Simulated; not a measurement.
Question: Species: Ra LXXVI. Configuration: [Ne] 3s2 3p1. Method: Dirac Kohn-Sham, PBE, spin-unpolarised, spherical densities, point nucleus; open shells fill j = l - 1/2 first; computed with a radial shooting solver on a logarithmic mesh with Libxc functionals. Some entries of the table are withheld. Estimate them.

| orbital | occ. | eigenvalue (eV) | r(max) (bohr) |
|---|---|---|---|
| 1s1/2 | 2 | -111145.5 | 0.008766 |
| 2s1/2 | 2 | -25869.86 | 0.05154 |
| 2p1/2 | 2 | (1) | 0.03715 |
| 2p3/2 | 4 | (2) | 0.04543 |
| 3s1/2 | 2 | (3) | 0.1392 |
| 3p1/2 | 1 | -10308.04 | 0.1283 |
| 3p3/2 | 0 | -9443.945 | 0.1427 |
| 3d3/2 | 0 | (4) | (5) |
| 3d5/2 | 0 | (6) | (7) |
| 4s1/2 | 0 | -5630.950 | (8) |

Answer: 
(1) 2p1/2 eigenvalue (eV): -25254.11
(2) 2p3/2 eigenvalue (eV): -22094.17
(3) 3s1/2 eigenvalue (eV): -10527.85
(4) 3d3/2 eigenvalue (eV): -9182.320
(5) 3d3/2 r(max) (bohr): 0.1079
(6) 3d5/2 eigenvalue (eV): -8987.023
(7) 3d5/2 r(max) (bohr): 0.1118
(8) 4s1/2 r(max) (bohr): 0.2759

Timing: the calculation behind this took 0.05 s (wall time) on one thread (processor not recorded).
